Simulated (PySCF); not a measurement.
C₉H₅N₃S₂. Atoms are numbered in the order given.

```xyz
19

C      2.6951    -1.4379     0.0000
C      2.1966    -0.1023     0.0000
C      0.8426     0.1881     0.0000
C      0.3832     1.5769     0.0000
N      1.2057     2.5993     0.0000
C      0.5397     3.7869     0.0000
C     -0.8311     3.6948     0.0000
S     -1.3168     2.0383     0.0000
C     -0.0572    -0.9308     0.0000
N     -1.3897    -0.8713     0.0000
S     -1.9407    -2.4193     0.0000
N     -0.5088    -3.2181     0.0000
C      0.4570    -2.2933     0.0000
C      1.8614    -2.5314     0.0000
H      3.7777    -1.5849     0.0000
H      2.8926     0.7377     0.0000
H      1.1018     4.7225     0.0000
H     -1.5622     4.5011     0.0000
H      2.2360    -3.5554     0.0000
```
Charge 0, spin multiplicity 1.

Geometry: B3LYP-D3(BJ)/def2-SVP. The structure was generated by enumeration, and PubChem lists no compound with its InChIKey, so it may never have been made. Other conformers were not sampled.

Calculation: PySCF with ωB97X/def2-SVP.

ESP charges are fitted to the potential on shells at 1.4 to 2.0 van der Waals radii. Atomic charges (e):

| atom | IAO | ESP fit | meta-Löwdin | Löwdin |
|---|---|---|---|---|
| C1 | -0.13 | -0.16 | -0.09 | … |
| C2 | -0.12 | 0.18 | -0.08 | … |
| C3 | -0.02 | -0.62 | -0.01 | -0.06 |
| C4 | 0.00 | 0.56 | 0.02 | -0.13 |
| N5 | -0.29 | -0.40 | -0.27 | -0.11 |
| C6 | -0.05 | -0.01 | -0.03 | … |
| C7 | -0.33 | -0.30 | -0.25 | … |
| S8 | 0.33 | 0.00 | 0.26 | 0.44 |
| C9 | 0.07 | 0.47 | 0.06 | … |
| N10 | -0.46 | -0.44 | -0.40 | -0.29 |
| S11 | 0.70 | 0.36 | 0.60 | 0.61 |
| N12 | -0.44 | -0.47 | -0.39 | … |
| C13 | 0.07 | 0.44 | 0.07 | … |
| C14 | -0.14 | -0.40 | -0.10 | -0.02 |
| H15 | 0.15 | 0.16 | 0.11 | 0.04 |
| H16 | 0.17 | 0.06 | 0.13 | … |
| H17 | 0.15 | 0.15 | 0.12 | 0.03 |
| H18 | 0.17 | 0.22 | 0.13 | … |
| H19 | 0.16 | 0.21 | 0.12 | 0.04 |

Task: What belongs in the gaps? (The exact figures need the calculation; the answer reports its results.)

Result: 
- C1, Löwdin: -0.02
- C2, Löwdin: 0.01
- C6, Löwdin: -0.04
- C7, Löwdin: -0.21
- C9, Löwdin: -0.05
- N12, Löwdin: -0.27
- C13, Löwdin: -0.05
- H16, Löwdin: 0.04
- H18, Löwdin: 0.03

Task: Give the Mayer and Wiberg (Löwdin basis) orders of the bonds. (Estimate from the structure and the level; the computed values follow.)

Result: 
```csv
bond,Mayer,Wiberg
C1–C2,1.17,1.28
C2–C3,1.60,1.56
C3–C4,1.03,1.11
C4–N5,1.76,1.73
N5–C6,1.33,1.42
C6–C7,1.58,1.68
C4–S8,1.16,1.28
C7–S8,1.16,1.31
C3–C9,1.15,1.18
C9–N10,1.55,1.66
N10–S11,1.23,1.41
S11–N12,1.26,1.43
C9–C13,1.15,1.17
N12–C13,1.54,1.65
C1–C14,1.56,1.65
C13–C14,1.18,1.23
C1–H15,0.99,0.93
C2–H16,0.99,0.92
C6–H17,0.99,0.94
C7–H18,0.97,0.97
C14–H19,1.01,0.93
```
